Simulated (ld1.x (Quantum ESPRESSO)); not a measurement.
**Pseudopotential generation for manganese (Mn): ultrasoft, PBEsol, scalar-relativistic.**

ld1.x (Quantum ESPRESSO) 7.5 was run on this input:

```
&input
   title='Mn', zed=25., rel=1, dft='PBESOL', iswitch=3,
   config='[Ar] 3d5 4s2 4p0 4f-2',
   nld=4, rlderiv=2.40, eminld=-8.0, emaxld=5.0, deld=0.04
 /
 &inputp
   pseudotype=3, tm=.true., lloc=3,
   nlcc=.true., rcore=1.25,
   file_pseudopw='Mn.UPF', file_wfcaegen='ae.wfc', file_wfcncgen='nc.wfc', file_beta='beta', file_chi='chi', file_wfcusgen='us.wfc'
 /
7
3S  1  0   2.00   0.00  1.15  1.25  0.0
4S  2  0   2.00   0.00  1.15  1.25  0.0
3P  2  1   6.00   0.00  1.25  1.30  0.0
4P  3  1   0.00   0.00  1.25  1.30  0.0
3D  3  2   5.00   0.00  1.75  2.20  0.0
3D  3  2   0.00   0.30  1.75  2.20  0.0
4F  4  3  -2.00   0.05  1.80  1.80  0.0
 &test
   configts(1)='3s2 3p6 3d5 4s2 4p0'
 /
```

Command:

```bash
ld1.x < Mn.in > Mn.out
```

Resulting log (shortened: banner, matrices, multipoles, cross overlaps and the repeated all-electron block are left out):

```
Program LD1 v.7.5
     --------------------------- All-electron run ----------------------------

     Mn
     scalar relativistic calculation

     atomic number is 25.00
     dft =PBESOL   lsd =0 sic =0 latt =0  beta=0.20 tr2=1.0E-14
     Exchange-correlation= PBESOL
                           (   1   4  10   8   0   0   0)
     mesh =1187 r(mesh) = 100.09544 a.u. xmin = -7.00 dx = 0.01250
     1 Ry =  13.60569312 eV, c = 137.03599908

     n l     nl                  e(Ry)          e(Ha)          e(eV)
     1 0     1S 1( 2.00)      -472.0547      -236.0274     -6422.6318
     2 0     2S 1( 2.00)       -54.6174       -27.3087      -743.1073
     2 1     2P 1( 6.00)       -46.2864       -23.1432      -629.7589
     3 0     3S 1( 2.00)        -6.2947        -3.1474       -85.6441
     3 1     3P 1( 6.00)        -4.0044        -2.0022       -54.4824
     3 2     3D 1( 5.00)        -0.4993        -0.2497        -6.7940
     4 0     4S 1( 2.00)        -0.3766        -0.1883        -5.1246
     4 1     4P 1( 0.00)        -0.0990        -0.0495        -1.3473

     final scf error:  8.7E-15 reached in  28 iterations

     Etot =   -2314.330920 Ry,   -1157.165460 Ha,  -31488.076280 eV

     Ekin =    2339.588539 Ry,    1169.794269 Ha,   31831.723693 eV
     Encl =   -5527.166570 Ry,   -2763.583285 Ha,  -75200.932189 eV
     Eh   =     974.781424 Ry,     487.390712 Ha,   13262.576924 eV
     Exc  =    -101.534313 Ry,     -50.767157 Ha,   -1381.444708 eV

     normalization and overlap integrals

     s(1S/1S) =  1.000000  <r> =   0.0609  <r2> =    0.0050  r(max) =   0.0400
     s(2S/2S) =  1.000000  <r> =   0.2797  <r2> =    0.0924  r(max) =   0.2331
     s(2P/2P) =  1.000000  <r> =   0.2473  <r2> =    0.0752  r(max) =   0.1885
     s(3S/3S) =  1.000000  <r> =   0.8522  <r2> =    0.8387  r(max) =   0.7361
     s(3P/3P) =  1.000000  <r> =   0.9048  <r2> =    0.9664  r(max) =   0.7547
     s(3D/3D) =  1.000000  <r> =   1.2237  <r2> =    2.0297  r(max) =   0.7642
     s(4S/4S) =  1.000000  <r> =   3.0808  <r2> =   11.0264  r(max) =   2.5058
     s(4P/4P) =  1.000000  <r> =   4.4782  <r2> =   24.1204  r(max) =   3.3825

     ------------------------ End of All-electron run ------------------------

     --------------------- Generating US pseudopotential ---------------------

      Generating local pot.: lloc=3, matching radius rcloc =   1.8000

      Computing core charge for nlcc:

       r > 1.26 : true rho core
       r < 1.26 : rho core = a sin(br)/r    a=   0.00  b=   2.35

      Integrated core pseudo-charge :   0.00

      Wfc   3S  rcut= 1.140  Using Troullier-Martins method
      Wfc-us  3S rcutus= 1.260  Estimated cut-off energy=    33.15 Ry

      Wfc   4S  rcut= 1.140  Using Troullier-Martins method
      Wfc-us  4S rcutus= 1.260  Estimated cut-off energy=    64.94 Ry

      Wfc   3P  rcut= 1.260  Using Troullier-Martins method
      Wfc-us  3P rcutus= 1.292  Estimated cut-off energy=    49.35 Ry

      Wfc   4P  rcut= 1.260  Using Troullier-Martins method
      Wfc-us  4P rcutus= 1.292  Estimated cut-off energy=    85.54 Ry

      Wfc   3D  rcut= 1.744  Using Troullier-Martins method
      Wfc-us  3D rcutus= 2.184  Estimated cut-off energy=    24.68 Ry
     Message from routine find_coeff:
     giving up minimization, the error is still 0.1375E+03

      Wfc   3D  rcut= 1.744  Using Troullier-Martins method
      Wfc-us  3D rcutus= 2.184  Estimated cut-off energy=    43.90 Ry

     ------------------- End of pseudopotential generation -------------------

     Computing logarithmic derivative in   2.39862

       Warning: n=1, l=0 expected 0 nodes, found 1
       Setting wfc to zero for this iteration
       (This warning will only be printed once per wavefunction)

     Message from routine run_pseudo:
     Warning: convergence not achieved
     Computing logarithmic derivative in   2.39862
     Computing the partial wave expansion
     R is outside the sphere for l=    0 j= 0.00
     R is outside the sphere for l=    0 j= 0.00
     R is outside the sphere for l=    1 j= 0.00
     R is outside the sphere for l=    1 j= 0.00
     R is outside the sphere for l=    2 j= 0.00
     R is outside the sphere for l=    2 j= 0.00
       no projector for channel:   3

     ---------------------- Testing the pseudopotential ----------------------

     Mn
     scalar relativistic calculation

     atomic number is 25.00   valence charge is 15.00
     dft =PBESOL   lsd =0 sic =0 latt =0  beta=0.20 tr2=1.0E-14
     mesh =1187 r(mesh) = 100.09544 xmin = -7.00 dx = 0.01250

     n l     nl             e AE (Ry)        e PS (Ry)    De AE-PS (Ry)
     1 0     3S   1( 2.00)       -6.29472       -6.53073        0.23601  !
     2 1     3P   1( 6.00)       -4.00438       -4.23199        0.22761  !
     3 2     3D   1( 5.00)       -0.49935       -0.68852        0.18917  !
     2 0     4S   1( 2.00)       -0.37665       -0.33366       -0.04299  !
     3 1     4P   1( 0.00)       -0.09902       -0.10222        0.00320

     eps = 2.4E-12  iter =201

     Etot =   -2314.330920 Ry,   -1157.165460 Ha,  -31488.076280 eV
     Etotps =  -206.023367 Ry,    -103.011683 Ha,   -2803.090706 eV

     Ekin =      57.350725 Ry,      28.675362 Ha,     780.296362 eV
     Encl =    -426.531395 Ry,    -213.265697 Ha,   -5803.255262 eV
     Ehrt =     170.152169 Ry,      85.076084 Ha,    2315.038194 eV
     Ecxc =     -21.704621 Ry,     -10.852311 Ha,    -295.306416 eV
     (Ecc =      -0.000063 Ry,      -0.000031 Ha,      -0.000855 eV)
     Epseu=      14.709755 Ry,       7.354878 Ha,     200.136415 eV

     ---------------------- End of pseudopotential test ----------------------
```

A Bessel basis up to 400 Ry misses an occupied level by 0.76 Ry, so cutoffs and ghosts were not judged. Its overlap operator is not positive definite in a basis up to 400 Ry (lowest eigenvalue d -0.19), so the file is unfit for use: the generalised eigenproblem breaks down once the basis is large enough, and its test numbers describe a broken file. The potential misses its own reference levels by up to 3.2 eV, so it is not fit for use.

Generation and configuration tests took about 3 s on one core of a shared server CPU.

Transferability test of the new file with ld1.x, input:

```
&input
   title='Mn', zed=25., rel=1, dft='PBESOL', iswitch=2,
   config='[Ar] 3d5 4s2 4p0 4f-2'
 /
 &test
   file_pseudo='Mn.UPF', nconf=8,
   configts(1)='3s2 3p6 3d5 4s2 4p0',
   configts(2)='3s2 3p6 3d5 4s1 4p0',
   configts(3)='3s2 3p6 3d5 4s0 4p0',
   configts(4)='3s2 3p6 3d4 4s0 4p0',
   configts(5)='3s2 3p6 3d5 4s1.5 4p0',
   configts(6)='3s2 3p6 3d4 4s2 4p1',
   configts(7)='3s2 3p6 3d5 4s0 4p2',
   configts(8)='3s1 3p6 3d5 4s2 4p0'
 /
```

```bash
ld1.x < Mn.test.in > Mn.test.out
```

Pseudopotential blocks of its output, shortened (energy terms left out; the distinct warnings before each block abridged to one line each):

```
     Warning: convergence not achieved
     Warning: n=1, l=0 expected 0 nodes, found 1
     ---------------------- Testing the pseudopotential ----------------------

     n l     nl             e AE (Ry)        e PS (Ry)    De AE-PS (Ry)
     1 0     3S   1( 2.00)       -6.29472       -6.53073        0.23601  !
     2 1     3P   1( 6.00)       -4.00438       -4.23199        0.22761  !
     3 2     3D   1( 5.00)       -0.49935       -0.68852        0.18917  !
     2 0     4S   1( 2.00)       -0.37665       -0.33366       -0.04299  !
     3 1     4P   1( 0.00)       -0.09902       -0.10222        0.00320

     eps = 2.3E-12  iter =201

     Etot =   -2314.330920 Ry,   -1157.165460 Ha,  -31488.076280 eV
     Etotps =  -206.023367 Ry,    -103.011683 Ha,   -2803.090706 eV

     ---------------------- End of pseudopotential test ----------------------

          Warning: convergence not achieved
     ---------------------- Testing the pseudopotential ----------------------

     n l     nl             e AE (Ry)        e PS (Ry)    De AE-PS (Ry)
     1 0     3S   1( 2.00)       -6.89962       -7.08746        0.18784  !
     2 1     3P   1( 6.00)       -4.61021       -4.78943        0.17922  !
     3 2     3D   1( 5.00)       -1.09763       -1.24196        0.14433  !
     2 0     4S   1( 1.00)       -0.87298       -0.77300       -0.09998  !
     3 1     4P   1( 0.00)       -0.52585       -0.48342       -0.04243  !

     eps = 2.3E-11  iter =201

     Etot =   -2313.711153 Ry,   -1156.855577 Ha,  -31479.643927 eV
     Etotps =  -205.473661 Ry,    -102.736831 Ha,   -2795.611582 eV
     dEtot_ae =       0.619766 Ry
     dEtot_ps =       0.549705 Ry,   Delta E=       0.070061 Ry

     ---------------------- End of pseudopotential test ----------------------

          Warning: convergence not achieved
     ---------------------- Testing the pseudopotential ----------------------

     n l     nl             e AE (Ry)        e PS (Ry)    De AE-PS (Ry)
     1 0     3S   1( 2.00)       -7.60106       -7.72527        0.12421  !
     2 1     3P   1( 6.00)       -5.31193       -5.42770        0.11577  !
     3 2     3D   1( 5.00)       -1.78459       -1.87156        0.08697  !
     2 0     4S   1( 0.00)       -1.41309       -1.23438       -0.17872  !
     3 1     4P   1( 0.00)       -1.00490       -0.89215       -0.11275  !

     eps = 3.6E-10  iter =201

     Etot =   -2312.571083 Ry,   -1156.285542 Ha,  -31464.132484 eV
     Etotps =  -204.470643 Ry,    -102.235321 Ha,   -2781.964815 eV
     dEtot_ae =       1.759837 Ry
     dEtot_ps =       1.552724 Ry,   Delta E=       0.207112 Ry

     ---------------------- End of pseudopotential test ----------------------
```

The test run then stopped with an error in chargeps: “negative rho”.
